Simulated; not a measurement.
# Molecular dynamics of W$_{8}$N

Input:

```yaml
crystal:
  lattice:
    - [6.32, 0.0, 0.0]
    - [0.0, 6.32, 0.0]
    - [0.0, 0.0, 16.74]
  atoms:
    - { symbol: W, position: [0.25, 0.25, 0.0597372] }
    - { symbol: W, position: [0.75, 0.25, 0.0597372] }
    - { symbol: W, position: [0.25, 0.75, 0.0597372] }
    - { symbol: W, position: [0.75, 0.75, 0.0597372] }
    - { symbol: W, position: [-0.00036025, 0.00423964, 0.14256279] }
    - { symbol: W, position: [0.49974941, 0.0027001, 0.14016893] }
    - { symbol: W, position: [-0.0001061, 0.50110461, 0.14162074] }
    - { symbol: W, position: [0.50001271, 0.50031413, 0.13910022] }
    - { symbol: W, position: [0.24737681, 0.25170152, 0.24069827] }
    - { symbol: W, position: [0.75144499, 0.25147984, 0.24068281] }
    - { symbol: W, position: [0.25210113, 0.75148427, 0.2387813] }
    - { symbol: W, position: [0.74817059, 0.75131752, 0.23896873] }
    - { symbol: W, position: [-3.294e-05, -0.0144496, 0.32903842] }
    - { symbol: W, position: [0.49954481, 0.01257968, 0.31922467] }
    - { symbol: W, position: [6.264e-05, 0.51515142, 0.32974315] }
    - { symbol: W, position: [0.50004548, 0.49491235, 0.3176316] }
    - { symbol: "N", position: [0.00227505, 0.78637838, 0.41534639] }
    - { symbol: "N", position: [0.00440521, 0.61310473, 0.4465042] }
basis:
  ecutwfc: 420.0
kpoints:
  mp_grid: { grid: [2, 2, 1] }
hamiltonian:
  xc: lda
  pseudopotentials: { kind: paw, paw: { folder: soft_1 } }
scf:
  occupations: { method: fermi_dirac, width: 0.1 }
  lower_state_search: "off"
md:
  timestep: 1.5
  n_steps: 140
  ensemble: nvt_langevin
  temperature: 300.0
  initial_velocities: maxwell_boltzmann
  seed: 130669
  friction: 0.01
  constraints: [{ sites: [0, 1, 2, 3] }]
```

Command:

```bash
$ dft run input.yaml --threads 2 --pin off --max-ram 5120MiB --backend cpu --events-out ev --progress --plain --runs-dir out
```

It starts from a relaxed structure.

Output, in part (step lines):

```
md step     0: t =     0.00 fs  T =   300.0 K  F+E_penalty+E_count = -162819.35048198 eV  E_kin = 0.542892 eV  (12 SCF iters)
md step     1: t =     1.50 fs  T =   293.0 K  F+E_penalty+E_count = -162819.34896523 eV  E_kin = 0.530263 eV  (7 SCF iters)
md step     2: t =     3.00 fs  T =   288.4 K  F+E_penalty+E_count = -162819.34461367 eV  E_kin = 0.521977 eV  (7 SCF iters)
md step     3: t =     4.50 fs  T =   286.3 K  F+E_penalty+E_count = -162819.33804667 eV  E_kin = 0.518056 eV  (7 SCF iters)
md step     4: t =     6.00 fs  T =   280.8 K  F+E_penalty+E_count = -162819.32954459 eV  E_kin = 0.508062 eV  (7 SCF iters)
md step     5: t =     7.50 fs  T =   252.5 K  F+E_penalty+E_count = -162819.32040584 eV  E_kin = 0.456962 eV  (6 SCF iters)
md step     6: t =     9.00 fs  T =   264.9 K  F+E_penalty+E_count = -162819.31033335 eV  E_kin = 0.479369 eV  (5 SCF iters)
md step     7: t =    10.50 fs  T =   255.0 K  F+E_penalty+E_count = -162819.29798611 eV  E_kin = 0.461439 eV  (6 SCF iters)
[... lines left out ...]
md step   139: t =   208.50 fs  T =   323.3 K  F+E_penalty+E_count = -162818.96986497 eV  E_kin = 0.585117 eV  (5 SCF iters)
md step   140: t =   210.00 fs  T =   344.3 K  F+E_penalty+E_count = -162818.97527403 eV  E_kin = 0.623048 eV  (7 SCF iters)
```

The steps, from the saved trajectory:

| time (fs) | T (K) | potential energy less start (eV) |
| --- | --- | --- |
| 0 | 300 | 0.000 |
| 6 | 281 | 0.021 |
| 12 | 245 | 0.067 |
| 18 | 272 | 0.124 |
| 24 | 270 | 0.174 |
| 30 | 241 | 0.219 |
| 36 | 219 | 0.311 |
| 42 | 256 | 0.375 |
| 48 | 134 | 0.483 |
| 54 | 124 | 0.525 |
| 60 | 110 | 0.557 |
| 66 | 149 | 0.556 |
| 72 | 186 | 0.538 |
| 78 | 187 | 0.548 |
| 84 | 194 | 0.577 |
| 90 | 264 | 0.614 |
| 96 | 297 | 0.632 |
| 102 | 290 | 0.637 |
| 108 | 270 | 0.657 |
| 114 | 268 | 0.687 |
| 120 | 181 | 0.733 |
| 126 | 183 | 0.741 |
| 132 | 213 | 0.712 |
| 138 | 252 | 0.689 |
| 144 | 212 | 0.717 |
| 150 | 204 | 0.759 |
| 156 | 208 | 0.739 |
| 162 | 271 | 0.647 |
| 168 | 242 | 0.562 |
| 174 | 217 | 0.526 |
| 180 | 267 | 0.485 |
| 186 | 262 | 0.445 |
| 192 | 262 | 0.421 |
| 198 | 273 | 0.411 |
| 204 | 267 | 0.404 |
| 210 | 344 | 0.375 |

The run went to its last step. The mean temperature of the second half is 19 % below the set value. A run of 0.21 ps of so small a system gives no equilibrium averages. Limits of this set-up: coarse k mesh, thin slab, slab without dipole correction, no dispersion correction for a molecule that may bind weakly, PAW files made for another functional.

Mean squared displacements from the first frame to the last: W 0.01 Å², N 0.35 Å².

Last frame:

```xyz
18
Lattice="6.3200 0.0000 0.0000 0.0000 6.3200 0.0000 0.0000 0.0000 16.7400" Properties=species:S:1:pos:R:3
W 1.580 1.580 1.000
W 4.740 1.580 1.000
W 1.580 4.740 1.000
W 4.740 4.740 1.000
W 0.022 0.093 2.354
W 3.181 0.029 2.327
W -0.024 3.197 2.366
W 3.155 3.176 2.341
W 1.602 1.646 3.981
W 4.777 1.558 4.006
W 1.577 4.775 4.069
W 4.743 4.798 4.011
W 0.005 -0.085 5.559
W 3.037 0.033 5.344
W -0.229 3.158 5.531
W 3.190 3.195 5.335
N -0.414 4.877 6.907
N -0.681 3.848 7.489
```

Time of the run: 24 min on 2 threads of Arm Neoverse V1, with other jobs on the host, peak memory 1.5 GiB.
